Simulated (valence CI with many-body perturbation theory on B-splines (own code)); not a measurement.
## E1 transitions of Rn71+

Method: configuration interaction combined with many-body perturbation theory (CI+MBPT): five valence electrons over a frozen Dirac-Fock core [Ne], a basis of 9 s, 9 p, 8 d, 6 f, 3 g, 1 h functions for each j, with the one-electron correlation potential Σ1 (screened to all orders), the two-electron term Σ2, the three-electron term Σ3, Breit, model QED; selected single and double excitations, second order for the rest (own B-spline code, finite nucleus).

The last digits are not significant, and no measured levels were compared; by estimate large intervals hold to a few tenths of a per cent, small ones and those within an open d or f shell to about a per cent. Among the levels kept, up to 620 cm⁻¹ of a level comes from second order outside the variational space, and about a tenth of that is noise between levels of different J, which matters for small intervals.

Lines 151 to 200 of 213 in falling wavelength, among levels below 1533.6 eV, chosen from the strongest by gf and those to the six lowest levels. Wavelengths and rates use the calculated energies. Electric multipoles are in the length gauge, E1 and E2 with the static RPA response of the core. Weak lines are less certain than strong ones. Lines between different terms over intervals too small for the method are left out, as are lines whose strength nearly cancels. The highest levels of a list are the least certain.

Levels are named by their leading jj configuration (3d3/2^4 stands for four electrons in 3d with j = 3/2), which in mixed levels can hold well under half, so a name can repeat and another be missing. Letters in brackets count levels of one name in rising energy.

| λ vac (Å) | Upper | Lower | A (s⁻¹) | log gf | Branch % |
| --- | --- | --- | --- | --- | --- |
| 24.52 | (3s 3p1/2^2 3p3/2 3d5/2) J=3/2 [b] | (3s 3p1/2^2 3p3/2^2) J=5/2 | 3.65e+10 | -1.88 | 1.1 |
| 23.61 | (3s^2 3p1/2 3d3/2 3d5/2) J=7/2 [b] | (3s^2 3p1/2 3p3/2 3d3/2) J=5/2 [a] | 2.29e+10 | -1.81 | 0.1 |
| 16.43 | (3s 3p1/2^2 3d3/2^2) J=3/2 | (3s^2 3p1/2 3p3/2^2) J=1/2 | 3.12e+07 | -5.30 | 0.0 |
| 16.29 | (3s 3p1/2^2 3p3/2 3d3/2) J=5/2 [a] | (3s^2 3p1/2^2 3d5/2) J=5/2 | 4.66e+08 | -3.95 | 0.6 |
| 16.24 | (3s 3p1/2^2 3p3/2 3d3/2) J=3/2 [a] | (3s^2 3p1/2^2 3d5/2) J=5/2 | 2.17e+08 | -4.46 | 0.1 |
| 16.03 | (3s 3p1/2^2 3d3/2^2) J=3/2 | (3s^2 3p1/2 3p3/2^2) J=5/2 | 6.48e+07 | -5.00 | 0.1 |
| 16.00 | (3s 3p1/2^2 3p3/2 3d3/2) J=7/2 | (3s^2 3p1/2^2 3d5/2) J=5/2 | 3.63e+10 | -1.95 | 40.5 |
| 15.77 | (3s 3p1/2^2 3d3/2^2) J=5/2 | (3s^2 3p1/2 3p3/2^2) J=5/2 | 1.18e+06 | -6.58 | 0.0 |
| 15.75 | (3s 3p1/2^2 3d3/2^2) J=3/2 | (3s^2 3p1/2 3p3/2^2) J=3/2 | 4.08e+02 | -10.22 | 0.0 |
| 15.58 | (3s 3p1/2^2 3p3/2 3d3/2) J=3/2 [b] | (3s^2 3p1/2^2 3d5/2) J=5/2 | 6.53e+09 | -3.02 | 0.3 |
| 15.50 | (3s 3p1/2^2 3d3/2^2) J=5/2 | (3s^2 3p1/2 3p3/2^2) J=3/2 | 1.64e+08 | -4.45 | 0.1 |
| 15.40 | (3s 3p1/2^2 3p3/2 3d3/2) J=5/2 [b] | (3s^2 3p1/2^2 3d5/2) J=5/2 | 9.80e+09 | -2.68 | 0.3 |
| 14.80 | (3s^2 3p1/2 3d3/2^2) J=5/2 | (3s^2 3p1/2^2 3d5/2) J=5/2 | 1.66e+09 | -3.48 | 0.0 |
| 13.87 | (3s^2 3p1/2 3d3/2^2) J=3/2 | (3s^2 3p1/2^2 3d5/2) J=5/2 | 1.28e+10 | -2.83 | 0.1 |
| 13.17 | (3s 3p1/2^2 3p3/2 3d3/2) J=5/2 [a] | (3s^2 3p1/2^2 3d3/2) J=3/2 | 1.88e+10 | -2.53 | 23.6 |
| 13.14 | (3s 3p1/2^2 3p3/2 3d3/2) J=3/2 [a] | (3s^2 3p1/2^2 3d3/2) J=3/2 | 1.91e+11 | -1.70 | 69.9 |
| 13.11 | (3s 3p1/2^2 3p3/2 3d5/2) J=5/2 [a] | (3s^2 3p1/2^2 3d5/2) J=5/2 | 7.25e+11 | -0.95 | 60.6 |
| 13.11 | (3s 3p1/2^2 3p3/2^2) J=5/2 | (3s^2 3p1/2^2 3p3/2) J=3/2 | 1.16e+12 | -0.75 | 96.5 |
| 13.09 | (3s 3p1/2^2 3p3/2 3d3/2) J=1/2 [a] | (3s^2 3p1/2^2 3d3/2) J=3/2 | 2.07e+10 | -2.97 | 25.2 |
| 13.00 | (3s 3p1/2^2 3p3/2 3d5/2) J=7/2 [a] | (3s^2 3p1/2^2 3d5/2) J=5/2 | 1.34e+11 | -1.57 | 16.6 |
| 12.94 | (3s 3p1/2^2 3p3/2 3d5/2) J=3/2 [a] | (3s^2 3p1/2^2 3d5/2) J=5/2 | 5.23e+11 | -1.28 | 41.7 |
| 12.75 | (3s 3p1/2^2 3p3/2 3d5/2) J=7/2 [b] | (3s^2 3p1/2^2 3d5/2) J=5/2 | 3.44e+12 | -0.17 | 88.4 |
| 12.71 | (3s 3p1/2^2 3p3/2 3d3/2) J=3/2 [b] | (3s^2 3p1/2^2 3d3/2) J=3/2 | 1.94e+12 | -0.73 | 93.9 |
| 12.68 | (3s 3p1/2^2 3p3/2^2) J=3/2 | (3s^2 3p1/2^2 3p3/2) J=3/2 | 2.33e+12 | -0.65 | 97.1 |
| 12.61 | (3s 3p1/2^2 3p3/2^2) J=1/2 | (3s^2 3p1/2^2 3p3/2) J=3/2 | 2.15e+12 | -0.99 | 97.6 |
| 12.58 | (3s 3p1/2^2 3p3/2 3d3/2) J=5/2 [b] | (3s^2 3p1/2^2 3d3/2) J=3/2 | 2.79e+12 | -0.40 | 96.5 |
| 12.54 | (3s 3p1/2^2 3p3/2 3d5/2) J=5/2 [b] | (3s^2 3p1/2^2 3d5/2) J=5/2 | 1.26e+12 | -0.75 | 54.2 |
| 12.49 | (3s 3p1/2^2 3p3/2 3d5/2) J=3/2 [b] | (3s^2 3p1/2^2 3d5/2) J=5/2 | 2.52e+12 | -0.63 | 78.2 |
| 12.49 | (3s 3p1/2^2 3p3/2 3d3/2) J=1/2 [b] | (3s^2 3p1/2^2 3d3/2) J=3/2 | 4.36e+12 | -0.69 | 97.2 |
| 12.44 | (3s^2 3p1/2 3p3/2 3d3/2) J=5/2 [a] | (3s^2 3p1/2^2 3p3/2) J=3/2 | 1.80e+09 | -3.60 | 12.2 |
| 12.40 | (3s^2 3p1/2 3d3/2 3d5/2) J=7/2 [a] | (3s^2 3p1/2^2 3d5/2) J=5/2 | 2.28e+11 | -1.38 | 26.1 |
| 12.38 | (3s^2 3p1/2 3p3/2 3d3/2) J=1/2 [a] | (3s^2 3p1/2^2 3p3/2) J=3/2 | 1.37e+07 | -6.20 | 0.1 |
| 12.37 | (3s^2 3p1/2 3p3/2 3d3/2) J=3/2 [a] | (3s^2 3p1/2^2 3p3/2) J=3/2 | 1.11e+12 | -0.99 | 96.3 |
| 12.34 | (3s^2 3p1/2 3d3/2 3d5/2) J=5/2 [a] | (3s^2 3p1/2^2 3d5/2) J=5/2 | 5.80e+11 | -1.10 | 44.1 |
| 12.25 | (3s^2 3p1/2 3d3/2 3d5/2) J=3/2 [a] | (3s^2 3p1/2^2 3d5/2) J=5/2 | 9.70e+10 | -2.06 | 10.0 |
| 12.19 | (3s^2 3p1/2 3d3/2^2) J=5/2 | (3s^2 3p1/2^2 3d3/2) J=3/2 | 9.38e+12 | 0.10 | 99.5 |
| 12.16 | (3s^2 3p3/2^3) J=3/2 | (3s^2 3p1/2^2 3d5/2) J=5/2 | 6.88e+07 | -5.21 | 0.3 |
| 11.82 | (3s^2 3p1/2 3p3/2 3d3/2) J=5/2 [b] | (3s^2 3p1/2^2 3p3/2) J=3/2 | 1.09e+13 | 0.14 | 99.9 |
| 11.70 | (3s^2 3p1/2 3d3/2 3d5/2) J=5/2 [b] | (3s^2 3p1/2^2 3d5/2) J=5/2 | 1.80e+13 | 0.35 | 96.7 |
| 11.67 | (3s^2 3p1/2 3d3/2 3d5/2) J=7/2 [b] | (3s^2 3p1/2^2 3d5/2) J=5/2 | 1.46e+13 | 0.38 | 95.1 |
| 11.66 | (3s^2 3p1/2 3p3/2 3d3/2) J=1/2 [b] | (3s^2 3p1/2^2 3p3/2) J=3/2 | 1.54e+13 | -0.20 | 99.9 |
| 11.63 | (3s^2 3p1/2 3p3/2 3d3/2) J=3/2 [b] | (3s^2 3p1/2^2 3p3/2) J=3/2 | 2.28e+13 | 0.27 | 100.0 |
| 11.60 | (3s^2 3p1/2 3d3/2^2) J=1/2 | (3s^2 3p1/2^2 3d3/2) J=3/2 | 1.46e+13 | -0.23 | 99.8 |
| 11.58 | (3s^2 3p1/2 3d3/2 3d5/2) J=3/2 [b] | (3s^2 3p1/2^2 3d5/2) J=5/2 | 1.84e+13 | 0.17 | 96.6 |
| 11.55 | (3s^2 3p1/2 3d3/2^2) J=3/2 | (3s^2 3p1/2^2 3d3/2) J=3/2 | 2.31e+13 | 0.27 | 99.8 |
| 11.02 | (3s 3p1/2^2 3p3/2 3d5/2) J=5/2 [a] | (3s^2 3p1/2^2 3d3/2) J=3/2 | 3.57e+08 | -4.41 | 0.0 |
| 10.89 | (3s 3p1/2^2 3p3/2 3d5/2) J=3/2 [a] | (3s^2 3p1/2^2 3d3/2) J=3/2 | 3.26e+11 | -1.63 | 26.0 |
| 10.64 | (3s 3p1/2^2 3p3/2 3d5/2) J=1/2 | (3s^2 3p1/2^2 3d3/2) J=3/2 | 1.62e+10 | -3.26 | 2.1 |
| 10.61 | (3s 3p1/2^2 3p3/2 3d5/2) J=5/2 [b] | (3s^2 3p1/2^2 3d3/2) J=3/2 | 2.46e+08 | -4.60 | 0.0 |
| 10.58 | (3s 3p1/2^2 3p3/2 3d5/2) J=3/2 [b] | (3s^2 3p1/2^2 3d3/2) J=3/2 | 1.03e+10 | -3.16 | 0.3 |

Timing: the run behind this needed 3 min of wall time on one thread of AMD EPYC 7R43 (Zen 3). The host was shared with other jobs, which can slow a run.
